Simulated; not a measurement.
The numbers below are computed, except where a source is named.
Tm VII, configuration [Kr] 4d10 4f10 5s2 5p5 (not the ground configuration). Level of theory: scalar-relativistic Kohn-Sham, PBE, spin-polarised, spherical densities, finite nucleus; open shells are filled with parallel spins first (spin-orbit coupling, left out, can overturn this in heavy ions); Fermi nuclear charge, rms radius 5.2256 fm (a radial shooting solver on a logarithmic mesh with Libxc functionals).

X-ray form factor f0, the Fourier transform of the density (f0(0) = 63):

sin(theta)/lambda (1/angstrom),f0 (electrons)
0.05,62.544
0.1,61.226
0.15,59.180
0.2,56.597
0.25,53.688
0.3,50.645
0.4,44.725
0.5,39.499
0.6,35.073
0.8,28.131
1,23.097
1.25,18.910
1.5,16.296
2,12.804

Cost: the calculation behind this took 0.27 s of wall time on one thread (processor not recorded).
